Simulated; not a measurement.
Program: an electronic-structure code.

Input file:

```yaml
crystal:
  lattice:
    - [5.048742, 0.0, 0.0]
    - [0.0, 5.048742, 0.0]
    - [0.0, 0.0, 17.379219]
  atoms:
    - { symbol: H, position: [0.4277868, 0.0, 0.05754] }
    - { symbol: H, position: [0.0722132, 0.0, 0.05754] }
    - { symbol: H, position: [0.9277868, 0.0, 0.05754] }
    - { symbol: H, position: [0.5722132, 0.0, 0.05754] }
    - { symbol: H, position: [0.4277868, 0.5, 0.05754] }
    - { symbol: H, position: [0.0722132, 0.5, 0.05754] }
    - { symbol: H, position: [0.9277868, 0.5, 0.05754] }
    - { symbol: H, position: [0.5722132, 0.5, 0.05754] }
    - { symbol: C, position: [0.25, 0.0, 0.0940606] }
    - { symbol: C, position: [0.75, 0.0, 0.0940606] }
    - { symbol: C, position: [0.25, 0.5, 0.0940606] }
    - { symbol: C, position: [0.75, 0.5, 0.0940606] }
    - { symbol: C, position: [0.25, 0.25, 0.1454151] }
    - { symbol: C, position: [0.75, 0.25, 0.1454151] }
    - { symbol: C, position: [0.25, 0.75, 0.1454151] }
    - { symbol: C, position: [0.75, 0.75, 0.1454151] }
    - { symbol: C, position: [0.0, 0.25, 0.1967695] }
    - { symbol: C, position: [0.5, 0.25, 0.1967695] }
    - { symbol: C, position: [0.0, 0.75, 0.1967695] }
    - { symbol: C, position: [0.5, 0.75, 0.1967695] }
    - { symbol: C, position: [0.0, 0.0, 0.2481239] }
    - { symbol: C, position: [0.5, 0.0, 0.2481239] }
    - { symbol: C, position: [0.0, 0.5, 0.2481239] }
    - { symbol: C, position: [0.5, 0.5, 0.2481239] }
    - { symbol: C, position: [0.25, 0.0969069, 0.2937244], spin: -0.34 }
    - { symbol: C, position: [0.75, 0.0969069, 0.2937244] }
    - { symbol: C, position: [0.25, 0.4030931, 0.2937244] }
    - { symbol: C, position: [0.75, 0.4030931, 0.2937244] }
    - { symbol: F, position: [0.75, 0.0029122, 0.3670602] }
    - { symbol: F, position: [0.25, 0.4970878, 0.3670602] }
    - { symbol: F, position: [0.75, 0.4970878, 0.3670602] }
    - { symbol: B, position: [0.7593134, 0.3928427, 0.4804139] }
    - { symbol: F, position: [0.8791995, 0.1627291, 0.4917205] }
    - { symbol: F, position: [0.8986489, 0.6117209, 0.4917205] }
    - { symbol: F, position: [0.500092, 0.4040783, 0.4917205] }
magnetization:
  spin_polarized: true
basis:
  ecutwfc: 420.0
kpoints:
  mp_grid: { grid: [3, 3, 1] }
hamiltonian:
  xc: pbesol
  pseudopotentials: { kind: paw, paw: { folder: soft_1 } }
scf:
  occupations: { method: gaussian, width: 0.02 }
  lower_state_search: "off"
  max_iter: 5
neb:
  images: 3
  f_tol: 0.05
  max_iterations: 8
  order_check: false
  constraints: [{ sites: [0, 1, 2, 3, 4, 5, 6, 7, 8, 9, 10, 11, 12, 13, 14, 15] }]
  final_atoms:
    - { symbol: H, position: [0.4277868832, 0.0, 0.057539985] }
    - { symbol: H, position: [0.0722131581, 0.0, 0.057539985] }
    - { symbol: H, position: [0.9277869246, 0.0, 0.057539985] }
    - { symbol: H, position: [0.5722131995, 0.0, 0.057539985] }
    - { symbol: H, position: [0.4277868832, 0.5000000414, 0.057539985] }
    - { symbol: H, position: [0.0722131581, 0.5000000414, 0.057539985] }
    - { symbol: H, position: [0.9277869246, 0.5000000414, 0.057539985] }
    - { symbol: H, position: [0.5722131995, 0.5000000414, 0.057539985] }
    - { symbol: C, position: [0.2500000207, 0.0, 0.0940606134] }
    - { symbol: C, position: [0.750000062, 0.0, 0.0940606134] }
    - { symbol: C, position: [0.2500000207, 0.5000000414, 0.0940606134] }
    - { symbol: C, position: [0.750000062, 0.5000000414, 0.0940606134] }
    - { symbol: C, position: [0.2500000207, 0.2500000207, 0.14541505] }
    - { symbol: C, position: [0.750000062, 0.2500000207, 0.14541505] }
    - { symbol: C, position: [0.2500000207, 0.750000062, 0.14541505] }
    - { symbol: C, position: [0.750000062, 0.750000062, 0.14541505] }
    - { symbol: C, position: [0.0, 0.2500000207, 0.1967694866] }
    - { symbol: C, position: [0.5000000414, 0.2500000207, 0.1967694866] }
    - { symbol: C, position: [0.0, 0.750000062, 0.1967694866] }
    - { symbol: C, position: [0.5000000414, 0.750000062, 0.1967694866] }
    - { symbol: C, position: [0.0, 0.0, 0.2481239232] }
    - { symbol: C, position: [0.5000000414, 0.0, 0.2481239232] }
    - { symbol: C, position: [0.0, 0.5000000414, 0.2481239232] }
    - { symbol: C, position: [0.5000000414, 0.5000000414, 0.2481239232] }
    - { symbol: C, position: [0.2500000207, 0.0969068991, 0.2937243613] }
    - { symbol: C, position: [0.750000062, 0.0969068991, 0.2937243613] }
    - { symbol: C, position: [0.2500000207, 0.4030931423, 0.2937243613] }
    - { symbol: C, position: [0.750000062, 0.4030931423, 0.2937243613] }
    - { symbol: F, position: [0.750000062, 0.002912235, 0.367060144] }
    - { symbol: F, position: [0.2500000207, 0.4970878064, 0.367060144] }
    - { symbol: F, position: [0.750000062, 0.4970878064, 0.367060144] }
    - { symbol: B, position: [0.750000062, 0.4030931423, 0.4458899234] }
    - { symbol: F, position: [1.083333423, 0.865635702, 0.3492227486] }
    - { symbol: F, position: [0.8893354962, 0.6219713158, 0.4687045274] }
    - { symbol: F, position: [0.4907785717, 0.4143286665, 0.4687045274] }
```

Command:

```bash
$ dft run input.yaml --threads 4 --pin off --max-ram 10240MiB --backend cpu --events-out ev --progress --plain --runs-dir out
```

Question: What happens when this is run?

Answer: No converged result was reached.

```
[...]
Error: did not converge after 5 iterations: dr2 = 1.84e-2 (threshold 1.00e-7), under the density mixer `msr1`, which `scf.mixing.algorithm: auto` chose by the deck's other keys (type `scf.mixing.algorithm: msr1` to keep it); raise `scf.max_iter`, which need not help a stalled SCF, or adjust the mixing (`scf.mixing`) or, under a smearing, its width (`scf.occupations.width`, in either direction: another width is another result); this run sums exchange and correlation on more points than the dense …
```

A run of the PBEsol path search behind this (35 atoms in its input) lasted 5.8 s of wall time on 4 threads of Intel Xeon Platinum 8223CL (Skylake/Cascade Lake), with a peak memory of 1.3 GiB. The host was shared, and the program was a development build.
